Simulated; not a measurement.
The cobalt ion Co+, configuration [Ar] 3d7.75 4d0.25 (fractional occupations, a model configuration). Calculated with a radial shooting solver on a logarithmic mesh with Libxc functionals: Dirac Kohn-Sham, LDA (Slater exchange, Perdew-Wang correlation), spin-unpolarised, spherical densities, finite nucleus; open shells fill j = l - 1/2 first; Fermi nuclear charge, rms radius 3.7875 fm.

Unscreened Slater integrals over Kohn-Sham orbitals (hartree). Large and small components are both included. Empty in this configuration: 4s1/2.

integral,value
"F0(4d3/2,4d3/2)",0.12900
"F2(4d3/2,4d3/2)",0.067829
"F0(4d3/2,3d5/2)",0.17273
"F2(4d3/2,3d5/2)",0.016310
"G2(4d3/2,3d5/2)",0.0066160
"G4(4d3/2,3d5/2)",0.0045300
"F0(4d3/2,3d3/2)",0.17278
"F2(4d3/2,3d3/2)",0.016208
"G0(4d3/2,3d3/2)",0.0078279
"G2(4d3/2,3d3/2)",0.0066151
"F0(4d3/2,3p3/2)",0.17472
"F2(4d3/2,3p3/2)",0.012586
"G1(4d3/2,3p3/2)",0.0084544
"G3(4d3/2,3p3/2)",0.0054991
"F0(4d3/2,4s1/2)",0.16370
"G2(4d3/2,4s1/2)",0.020777
"F0(3d5/2,3d5/2)",0.85226
"F2(3d5/2,3d5/2)",0.37937
"F4(3d5/2,3d5/2)",0.23328
"F0(3d5/2,3d3/2)",0.85509
"F2(3d5/2,3d3/2)",0.38073
"G2(3d5/2,3d3/2)",0.38043
"G4(3d5/2,3d3/2)",0.23396
"F0(3d5/2,3p3/2)",0.95639
"F2(3d5/2,3p3/2)",0.43881
"G1(3d5/2,3p3/2)",0.54357
"G3(3d5/2,3p3/2)",0.32592
"F0(3d5/2,4s1/2)",0.42584
"G2(3d5/2,4s1/2)",0.060320
"F0(3d3/2,3d3/2)",0.85794
"F2(3d3/2,3d3/2)",0.38211
"F0(3d3/2,3p3/2)",0.95995
"F2(3d3/2,3p3/2)",0.44078
"G1(3d3/2,3p3/2)",0.54584
"G3(3d3/2,3p3/2)",0.32736
"F0(3d3/2,4s1/2)",0.42622
"G2(3d3/2,4s1/2)",0.059563
"F0(3p3/2,3p3/2)",1.0949
"F2(3p3/2,3p3/2)",0.54442
"F0(3p3/2,4s1/2)",0.43924
"G1(3p3/2,4s1/2)",0.025537
"F0(4s1/2,4s1/2)",0.33952

Time and hardware: the calculation behind this took 0.15 s on one thread (processor not recorded).
